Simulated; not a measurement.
Reactions of C$_{2}$H$_{9}$NSi$_{2}$ (`C=C[SiH2]N[SiH3]`).

Calculated with an electronic-structure code (gas phase, PBE0-D4/def2-TZVP geometries, no zero-point term in ΔE). CCSD(T)/CBS adds triple-zeta CCSD(T) − MP2 to the extrapolated MP2 energy (def2 sets, frozen cores). This one scheme is used for every species. Double bonds are as drawn, so ΔE can hold a change between cis and trans. Functionals use def2-TZVPP. B3LYP here is the variant with VWN-RPA as its local correlation; programs differ in this. Open shells (•) are unrestricted, without spin–orbit coupling. Each species was taken in one conformer, which may not be the lowest.

| reaction | B2PLYP (kJ/mol) | B3LYP-D4 (kJ/mol) | PBE-D4 (kJ/mol) | CCSD(T)/CBS(def2) (kJ/mol) |
| --- | --- | --- | --- | --- |
| `C=C[SiH2]N[SiH3]` + `S[SiH2]Cl` → `[SiH3]N[SiH3]` + `C=C[SiH](S)Cl` | -2 | -4 | -3 | -3 |
| `C=C[SiH2]N[SiH3]` + `NC[SiH3]` → `C=C[SiH2]CN` + `[SiH3]N[SiH3]` | 10 | 10 | 8 | 10 |
| `C=C[SiH2]N[SiH3]` + `O[SiH2][SiH2]F` → `C=C[SiH2][SiH2]F` + `O[SiH2]N[SiH3]` | -25 | -25 | -28 | -25 |
| `C=C[SiH2]N[SiH3]` + `O[SiH2]C1=NC1` → `[SiH3]C1=NC1` + `C=C[SiH2]N[SiH2]O` | -16 | -19 | -20 | -18 |
| `C=C[SiH2]N[SiH3]` + `C=C([SiH3])[SiH3]` → `[SiH3]C=C([SiH3])[SiH3]` + `C=C[SiH2]N` | 72 | 67 | 57 | 70 |
| `C=C[SiH2]N[SiH3]` + `C/C=N/C` → `C/C=N\[SiH3]` + `C=C[SiH2]NC` | 54 | 50 | 49 | 56 |
| `C=C[SiH2]N[SiH3]` + `NC=O` → `O=CN[SiH3]` + `C=C[SiH2]N` | 6 | 8 | 7 | 5 |
| `C=C[SiH2]N[SiH3]` + `C=NC` → `C=N[SiH2]N[SiH3]` + propene | -69 | -67 | -61 | -67 |
| `C=C[SiH2]N[SiH3]` + `C[SiH](F)N[SiH](Cl)Cl` → `C=C[SiH2]N[SiH](Cl)Cl` + `C[SiH](F)N[SiH3]` | 1 | -4 | -3 | -2 |
| `C=C[SiH2]N[SiH3]` → `C=C[SiH2][NH]`• + `[SiH3]`• | 459 | 453 | 449 | 481 |

Largest T1 diagnostic: 0.016, for `NC=O`.

Wall times of runs on species here (4 to 15 atoms): PBE-D4/def2-TZVPP single point (28 runs), 0.35 to 12 s each on 2 to 4 threads, plus one NVIDIA H100 GPU for 4 of the runs; PBE0-D4/def2-TZVP vibrational analysis (21 runs), 7 s to 6.5 min each on 2 to 4 threads, plus one NVIDIA H100 GPU for one of the runs. They ran on various AMD EPYC, Arm Neoverse and Intel Xeon processors (where recorded). Some hosts and some GPUs were shared, so the times are rough. The program was a development build.
